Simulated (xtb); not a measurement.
xtb was given this input:
```
$ xtb mol.xyz --gfn 2 --chrg 1 --opt --json

# file mol.xyz
3

N     -0.00000000    -0.00000000    -0.90424315
P      0.00000000     0.00000000     0.54908681
H     -0.00000000    -0.00000000    -1.90660012
```

### Question
What HOMO-LUMO gap does GFN2-xTB in xtb give?

### Answer
4.97 eV

### Question
Give the total energy at the end of the optimisation at the level GFN2-xTB.

### Answer
-5.466722 Ha
